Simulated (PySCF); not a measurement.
**NQR parameters of Mo(H2S)(CO)5 ([O+]#[C-]->[Mo](<-[SH2])(<-[C-]#[O+])(<-[C-]#[O+])(<-[C-]#[O+])<-[C-]#[O+], C₅H₂MoO₅S)**

Cartesian coordinates in Å; atom numbers follow the order of the lines, from 1:
```xyz
14

Mo    0.1094    0.0031   -0.2180
S     0.1325    0.0066    2.3751
H    -0.7941    0.9232    2.7403
H    -0.6650   -1.0223    2.7453
C     0.1427    0.0075   -2.1946
O     0.1559    0.0098   -3.3438
C     2.1568   -0.0101   -0.2097
O     3.3000   -0.0191   -0.2461
C    -1.9312    0.0173   -0.2621
O    -3.0754    0.0264   -0.3073
C     0.1270    2.0467   -0.2356
O     0.1365    3.1908   -0.2707
C     0.0967   -2.0399   -0.2455
O     0.0887   -3.1839   -0.2841
```

Calculated values (PySCF 2.14 with density-fitted X2C routines): field gradients with picture change, PBE0/pcSseg-1 (x2c-TZVPall-2c with s functions decontracted on Mo, pcSseg-1 with s functions decontracted on S), spin–orbit X2C-1e with SNSO screening, isolated molecule, finite nuclei, PBE0-D3(BJ)/def2-SVP geometry.

Quadrupole moments (barn): 95Mo -0.022, 33S -0.0678, 17O -0.02558. Density functionals give field gradients at transition metals only roughly, most of all for d10 centres.

**Question.** Give Vzz, the asymmetry η and eQq/h.

**Answer.** 
```tsv
nucleus	atoms	Vzz (au)	η	eQq/h (MHz)
95Mo	Mo1	1.234	0.06	-6.38
33S	S2	-2.224	0.63	35.4
17O	O6	-0.132	0.38	0.79
17O	O8/O10/O12/O14	-0.268	0.10	1.61
```

**Question.** What do the heavy atoms' gradients become without picture change?

**Answer.** 
| atoms | with picture change | without |
| --- | --- | --- |
| Mo1 | 1.234 | 1.304 |

Vzz in au. Without picture change the untransformed operator acts on decoupled orbitals, whose amplitude near the nucleus is too large.

Time and hardware: the PySCF run behind this (14 atoms in its input) needed 13 min on one thread of Arm Neoverse V2, with a peak memory of 2.2 GiB. The host was shared with other jobs.
